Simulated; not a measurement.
An input meant for [OsCp(CO)2(PF3)]+ (C₇H₅F₃O₂OsP⁺) (charge 1, singlet).

```yaml
crystal:
  periodic: [false, false, false]
  atoms:
    - {symbol: Os, position_ang: [0.181231, 0.217574, -0.405056]}
    - {symbol: C, position_ang: [-1.085394, -0.025571, 1.493330]}
    - {symbol: C, position_ang: [-0.495505, 1.278353, 1.514084]}
    - {symbol: C, position_ang: [0.938151, 1.133195, 1.545918]}
    - {symbol: C, position_ang: [1.228527, -0.281763, 1.576420]}
    - {symbol: C, position_ang: [-0.008308, -0.997148, 1.536620]}
    - {symbol: H, position_ang: [-2.159607, -0.250566, 1.490599]}
    - {symbol: H, position_ang: [-1.043686, 2.230166, 1.500831]}
    - {symbol: H, position_ang: [1.671237, 1.947325, 1.605340]}
    - {symbol: H, position_ang: [2.229147, -0.732053, 1.623604]}
    - {symbol: H, position_ang: [-0.122093, -2.088668, 1.571798]}
    - {symbol: C, position_ang: [1.782531, 0.004754, -1.444397]}
    - {symbol: O, position_ang: [2.784295, -0.120555, -2.000225]}
    - {symbol: C, position_ang: [-0.376574, 1.668336, -1.533410]}
    - {symbol: O, position_ang: [-0.723239, 2.578749, -2.148790]}
    - {symbol: P, position_ang: [-0.923997, -1.269874, -1.691666]}
    - {symbol: F, position_ang: [-0.381318, -2.760985, -1.691382]}
    - {symbol: F, position_ang: [-1.055700, -1.001448, -3.246419]}
    - {symbol: F, position_ang: [0.181231, 0.267574, -0.105056]}
basis:
  gaussian: {orbitals: def2-TZVP}
total_charge: 1
hamiltonian: {xc: {name: wB97M-V}}
```

```sh
$ dft run in.yaml --threads 6 --pin off --events-out ev --progress --plain --max-ram 7833MiB
```

Shortened log:

```
Functional definition: wB97M-V
2899 factors; their error is unknown
610 factors; integrals over basis functions are off by at most 4.5e-6 eV
mean field evaluation 1: about -27759.6707 eV, gradient 1.1e2 eV
mean field evaluation 2: about -27749.4938 eV, gradient 1.3e2 eV
mean field evaluation 4: about -27776.2347 eV, gradient 1.1e1 eV
mean field evaluation 8: about -27776.4553 eV, gradient 3.1e-1 eV
mean field evaluation 16: about -27776.4726 eV, gradient 1.1e-2 eV
mean field -27776.47256711 eV, -1020.7665392721 hartree, gradient 5.6e-5 eV, S^2 0.000000; 0 other end points of the search recorded, 0 dependent functions left out
reference -27776.47262858 eV, -1020.7665415310 hartree; 60, 60 occupied and 419, 419 virtual orbitals, 2899 factors
Total energy: -27776.47262858 eV, -1020.7665415310 hartree
```

In this input one atom was put on top of another. The run converged. The result belongs to that input, not to the species as meant.

In the def2 sets Os takes a core potential; there is no spin–orbit coupling.

Cost: the calculation behind this (19 atoms in its input) took 88 s of wall time on 6 threads of Intel Xeon at 2.5 GHz. The host was shared, so the time is rough. The program was a development build.
